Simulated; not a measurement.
Reactions of C2H3NTe, SMILES `NC#C[TeH]`.

Program: an electronic-structure code. Geometries: PBE0-D4/def2-TZVP. ΔE: electronic, gas phase. CBS: MP2 limit from def2 TZ/QZ plus the TZ coupled-cluster correction, frozen cores. This one scheme is used for every species. Functionals use def2-TZVPP. def2 core potentials past Kr. For Te outer-core shells are correlated without core-valence functions, which leaves a few kJ/mol of doubt a bond. Each species was taken in one conformer, which may not be the lowest.

```json
{"reaction": "`NC#C[TeH]` + `[NH2][AlH][SiH3]` → `[NH2][AlH][SiH2][TeH]` + `C#CN`", "ωB97M-V (kJ/mol)": "-84"}
{"reaction": "`NC#C[TeH]` + `C=C=O` → `O=C=C[TeH]` + `C#CN`", "ωB97M-V (kJ/mol)": "6"}
{"reaction": "`NC#C[TeH]` + SiH₄ → `[SiH3][TeH]` + `C#CN`", "ωB97M-V (kJ/mol)": "-74"}
{"reaction": "`NC#C[TeH]` + `[SiH3][SiH3]` → `NC#C[SiH2][SiH3]` + H₂Te", "ωB97M-V (kJ/mol)": "-63"}
{"reaction": "`NC#C[TeH]` + `O[SiH2][SiH3]` → `O[SiH]([SiH3])[TeH]` + `C#CN`", "ωB97M-V (kJ/mol)": "-92"}
```

Task: Give the CCSD(T)/CBS values in the same order. (An estimate is asked.)

Result: Computed: -88, 4, -76, -60, -94 kJ/mol.

Largest T1 diagnostic: 0.016, for `C=C=O`.

Wall times of runs on species here (3 to 12 atoms): PBE0-D4/def2-TZVPP single point (13 runs), 0.25 to 3.3 s each; PBE0-D4/def2-TZVP vibrational analysis (12 runs), 1.5 s to 2.7 min each. They ran on 2 to 4 threads of various AMD EPYC, Arm Neoverse and Intel Xeon processors (where recorded). Some hosts were shared, so the times are rough. The program was a development build.
